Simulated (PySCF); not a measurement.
**NQR parameters of RuCp(CO)2Me, C8H8O2Ru**

Bonds: Ru1-C2, Ru1-C3, Ru1-C4, Ru1-C5, Ru1-C6, Ru1-C12, Ru1-C14, Ru1-C16, C2-C3, C2-C6, C3-C4, C4-C5, C5-C6, C12-O13, C14-O15. C2 carries H7; C3 carries H8; C4 carries H9; C5 carries H10; C6 carries H11; C16 carries H17, H18, H19.

Calculated values (PySCF 2.14.0): field gradients with picture change, PBE0/pcSseg-1 (x2c-TZVPall-2c with s functions decontracted on Ru), two-component X2C with spin–orbit coupling (screened-nuclear two-electron part), gas phase, Gaussian nuclear model, PBE0-D3(BJ)/def2-SVP geometry.

Quadrupole moments (barn): 17O -0.02558.

Task: Give Vzz, the asymmetry η and eQq/h.

Result: 
| nucleus | atoms | Vzz (au) | η | eQq/h (MHz) |
| --- | --- | --- | --- | --- |
| 17O | O13/O15 | 0.184 | 0.21 | -1.11 |

Task: What do the heavy atoms' gradients become without picture change?

Result: 
| atoms | with picture change | without |
| --- | --- | --- |
| Ru1 | 1.157 | 1.109 |

Vzz in au. Without picture change the untransformed operator acts on decoupled orbitals, whose amplitude near the nucleus is too large, though p and d parts of opposite sign can make the total fall.

Run time: the PySCF run behind this (19 atoms in its input) took 13 min of wall time on one thread of Arm Neoverse V1, with a peak memory of 2.3 GiB. The host was shared with other jobs.
